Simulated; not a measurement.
Trial structure: SiH2(Me)2 (intended: SMILES C[SiH2]C), positions of Si1 and C3 exchanged.

```xyz
11

Si    -1.5121    -0.0993     0.4698
C      1.4669     0.6009    -0.0433
C      0.0520    -0.5815    -0.4936
H      0.4346    -1.9590    -0.1522
H     -0.2157    -0.4998    -1.9371
H      1.2186     1.6306    -0.2860
H      2.3742     0.3480    -0.5839
H      1.6971     0.5617     1.0181
H     -2.3407    -0.7553     0.2205
H     -1.8206     0.9179     0.2448
H     -1.3543    -0.1642     1.5430
```
Charge 0, spin multiplicity 1.

Problem. Where does a relaxation with PBE0-D3(BJ)/def2-TZVP, restricted take it?

Solution. After 9 energy evaluations the energy has fallen by 276.7 kcal/mol and it rearranges, SMILES CC[SiH3]. Against the start: Newly counted as bonds: C2–C3 (1.90 → 1.53 Å), C3–H4 (1.47 → 1.10 Å), C3–H5 (1.47 → 1.10 Å). The end point (Cs): minimum.

Final geometry:
```xyz
11

Si    -1.4007    -0.1075     0.4220
C      1.3402     0.4550    -0.1137
C      0.2003    -0.4917    -0.4779
H      0.4768    -1.5277    -0.2547
H      0.0030    -0.4570    -1.5547
H      1.0893     1.4916    -0.3536
H      2.2576     0.2059    -0.6529
H      1.5659     0.4144     0.9551
H     -2.4775    -1.0574     0.0299
H     -1.8531     1.2757     0.1057
H     -1.2017    -0.2013     1.8950
```

Another start of this set ends 12.5 kcal/mol lower at this level (the intended structure, SMILES C[SiH2]C; C2v). Bonds are judged by distance (1.2 times the sum of covalent radii, 1.32 for bridging hydrogen, 1.5 where pieces are held stiffly; atoms across a flat four-ring of two O, N, S or halogen bridges, and doubly bridged s-block atoms, are not joined).
